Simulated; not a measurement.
Two structures of C2H5BF2, closed shell, reached by relaxing down either side of one saddle point (PBE0-D4/def2-TZVP). Energies are electronic, without zero-point energy. Program: an electronic-structure code. Basis: def2-TZVPP and def2-QZVPP. Cores are frozen in the correlated methods. Extrapolation: Hartree–Fock as exp(−7.88 √X), correlation as X^−2.97. First:

```csv
atom,x (Å),y (Å),z (Å)
B1,-1.4390,0.3608,-1.0586
H2,-2.1064,-0.3754,-0.4025
F3,-0.8186,-0.0686,-2.1376
F4,-1.3827,1.6476,-0.7857
C5,1.3375,0.1466,0.3717
C6,0.5776,-0.6678,1.0891
H7,1.8928,-0.2060,-0.4905
H8,1.4311,1.1991,0.6156
H9,0.4847,-1.7209,0.8460
H10,0.0229,-0.3155,1.9522
```

Second:

```xyz
10
angstrom
B -0.4317 0.8362 -1.0845
H -0.8945 -1.3151 0.7812
F -0.0221 1.4306 -2.1944
F -1.7028 1.0196 -0.7670
C 0.5383 -0.0227 -0.2186
C -0.0656 -0.6497 1.0313
H 0.9665 -0.7910 -0.8751
H 1.3956 0.6134 0.0368
H 0.6744 -1.2335 1.5822
H -0.4584 0.1121 1.7079
```

Task: Which bonds change from the first to the second?

Result: BHF₂ ([F][BH][F]) + C₂H₄ (C=C) → C₂H₅BF₂ ([CH3][CH2][B]([F])[F]); bonds formed: B1–C5, H2–C6; bonds broken: B1–H2.

Task: Give the saddle point's structure and its height above each. (Judge from chemistry; the value comes from the calculation.)

Result: Computed: 1.238 eV above the first and 2.696 eV above the second (CCSD(T) at an estimated basis limit (MP2 extrapolated from triple and quadruple zeta, plus CCSD(T) − MP2 in triple zeta)).
B1  (-0.656, 0.296, -0.650)
H2  (-1.383, -0.488, 0.042)
F3  (-0.551, -0.216, -1.913)
F4  (-1.137, 1.568, -0.508)
C5  (0.984, 0.251, 0.092)
C6  (0.126, -0.582, 0.792)
H7  (1.648, -0.165, -0.652)
H8  (1.184, 1.247, 0.460)
H9  (0.121, -1.652, 0.620)
H10  (-0.337, -0.258, 1.717)
(Å)

No T1 diagnostic of these runs exceeds 0.013.

Labels in which every atom is bracketed show which atoms are joined, not bond orders.

For scale, one of the runs: CCSD(T)/def2-TZVPP, 225 basis functions (an equivalent command: `dft run in.yaml --threads 4`). Time: 96 s of wall clock on 4 CPU threads; the host was shared. Peak host memory: 4 GiB.
